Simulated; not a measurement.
The numbers below are computed, except where a source is named.
Ionisation ladder of nitrogen, from N to N6+. Each ion is in the ground configuration listed by NIST, and IE = E(next ion) - E(this ion), with E = 0 for the bare nucleus. Code: a radial shooting solver on a logarithmic mesh with Libxc functionals. Model: Dirac Kohn-Sham, relativistic LDA (MacDonald-Vosko exchange, VWN5 correlation), spin-unpolarised, spherical densities, finite nucleus; open shells fill j = l - 1/2 first; Fermi nuclear charge, rms radius 2.5582 fm.

N: configuration [He] 2s2 2p3; IE, Delta-SCF (eV) 13.722; -e(HOMO) (eV) 7.231; HOMO 2p3/2; <r> HOMO (bohr) 1.48; IE, NIST (eV) 14.534; kind exp.; error (eV) -0.812
N+: configuration [He] 2s2 2p2; IE, Delta-SCF (eV) 28.991; -e(HOMO) (eV) 20.831; HOMO 2p1/2; <r> HOMO (bohr) 1.27; IE, NIST (eV) 29.601; kind semi-emp.; error (eV) -0.610
N2+: configuration [He] 2s2 2p1; IE, Delta-SCF (eV) 47.197; -e(HOMO) (eV) 37.641; HOMO 2p1/2; <r> HOMO (bohr) 1.13; IE, NIST (eV) 47.445; kind semi-emp.; error (eV) -0.248
N3+: configuration [He] 2s2; IE, Delta-SCF (eV) 77.464; -e(HOMO) (eV) 67.783; HOMO 2s1/2; <r> HOMO (bohr) 1.11; IE, NIST (eV) 77.474; kind exp.; error (eV) -0.009
N4+: configuration [He] 2s1; IE, Delta-SCF (eV) 96.411; -e(HOMO) (eV) 87.208; HOMO 2s1/2; <r> HOMO (bohr) 1.06; IE, NIST (eV) 97.890; kind exp.; error (eV) -1.479
N5+: configuration [He]; IE, Delta-SCF (eV) 556.31; -e(HOMO) (eV) 507.39; HOMO 1s1/2; <r> HOMO (bohr) 0.228; IE, NIST (eV) 552.07; kind theory; error (eV) +4.2
N6+: configuration 1s1; IE, Delta-SCF (eV) 650.52; -e(HOMO) (eV) 605.37; HOMO 1s1/2; <r> HOMO (bohr) 0.218; IE, NIST (eV) 667.05; kind theory; error (eV) -16.5

Reference values: NIST Atomic Spectra Database (exp. = measured, semi-emp. = semi-empirical, theory = theoretical value adopted there). The ionisation energy per charge of the ion left behind rises most, in proportion, at N5+ ([He]), from 19.282 to 92.718 eV. Against the entries that are not theoretical the mean signed error is -1.9 % and the largest -5.6 %. Spin polarisation and multiplet splitting are left out, so open shells lie too high by an amount that depends on their filling.

Beside tabulated values, note that spin-unpolarised runs miss the spin-polarisation part of the exchange energy of open shells.

Run times: 7 timed runs behind this took 0.02 to 0.05 s of wall time each (median 0.03 s), on one thread (processor not recorded).
